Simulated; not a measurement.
Species: CH3BCl, SMILES `C[B-]Cl` (charge -1, multiplicity 1).

Give a relaxed geometry from B3LYP-D3(BJ)/def2-TZVPD run with an electronic-structure code.

This is not unique; one that fits is the end point of this relaxation (other conformers can exist; outside a Z-matrix the atoms follow the SMILES, hydrogens last).
Bonded distances (Å): C1–B2 1.596, C1–H4 1.102, C1–H5 1.102, C1–H6 1.092, B2–Cl3 1.919. Angles (°): B2–C1–H4 109.9, B2–C1–H5 110.2, B2–C1–H6 112.8, H4–C1–H5 106.7, H4–C1–H6 108.5, H5–C1–H6 108.6, C1–B2–Cl3 104.8.
